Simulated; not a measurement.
Input (RPA@PBE/cc-pVTZ):

Input:
```yaml
crystal:
  periodic: [false, false, false]
  atoms:
    - {symbol: Se, position_ang: [-0.21872388, -0.12695634, 0.22222286]}
    - {symbol: H, position_ang: [-0.59605512, -1.20668829, -0.73806274]}
    - {symbol: F, position_ang: [0.79757714, 0.72198944, -0.84885284]}
    - {symbol: H, position_ang: [0.85447295, -0.97470113, 0.82216094]}
basis:
  gaussian:
    orbitals: cc-pVTZ
hamiltonian:
  xc: pbe
total_charge: 1
magnetization: {spin_polarized: false}
correlation: {method: rpa, electrons: outside_noble_gas}
```

End of the output:

```
integrals: 0.06 GiB planned
615 factors; integrals over basis functions are off by at most 1.2e-3 eV
mean field: 0.36 GiB planned
mean field evaluation 1: about -68067.0972 eV, gradient 9.2e1 eV
mean field evaluation 2: about -68067.0873 eV, gradient 9.2e1 eV
mean field evaluation 4: about -68075.6187 eV, gradient 3.8e1 eV
mean field evaluation 8: about -68079.2548 eV, gradient 4.3e-1 eV
mean field evaluation 16: about -68079.2504 eV, gradient 2.0e-5 eV
mean field evaluation 32: about -68052.7361 eV, gradient 3.1e1 eV
mean field -68079.25042711 eV, -2501.8663074228 hartree, gradient 1.3e-6 eV, S^2 0.000000; 0 other end points of the search recorded, 0 dependent functions left out
15 core orbitals not correlated
reference -68032.32448805 eV, -2500.1418109701 hartree; 7, 7 occupied and 79, 79 virtual orbitals, 615 factors
Total energy: -68050.61935234 eV, -2500.8141348320 hartree
```
